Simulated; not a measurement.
Cf, 98 electrons, occupied as [Rn] 5f10 7s2. All-electron calculation, Dirac Kohn-Sham, PBE, spin-unpolarised, spherical densities, point nucleus; open shells fill j = l - 1/2 first. Program: a radial shooting solver on a logarithmic mesh with Libxc functionals.

Spin-orbit splittings of the eigenvalues, e(l+1/2) - e(l-1/2), with zeta = 2 splitting/(2l+1) and mean radii in bohr:

| shell | occ. | splitting (eV) | zeta (eV) | <r> j=l-1/2 | <r> j=l+1/2 |
|---|---|---|---|---|---|
| 2p | 6 | 5273 | 3516 | 0.04099 | 0.05209 |
| 3p | 6 | 1235 | 823.6 | 0.1249 | 0.1448 |
| 3d | 10 | 240.6 | 96.23 | 0.1244 | 0.1301 |
| 4p | 6 | 332.2 | 221.5 | 0.2858 | 0.3240 |
| 4d | 10 | 59.52 | 23.81 | 0.3183 | 0.3293 |
| 4f | 14 | 16.31 | 4.660 | 0.3132 | 0.3185 |
| 5p | 6 | 84.35 | 56.23 | 0.6090 | 0.6898 |
| 5d | 10 | 12.51 | 5.002 | 0.7583 | 0.7863 |
| 5f | 10 | 1.602 | 0.4577 | 1.185 | 1.242 |
| 6p | 6 | 12.87 | 8.581 | 1.462 | 1.745 |

Timing: the calculation behind this needed 0.25 s of wall time on one thread (processor not recorded).
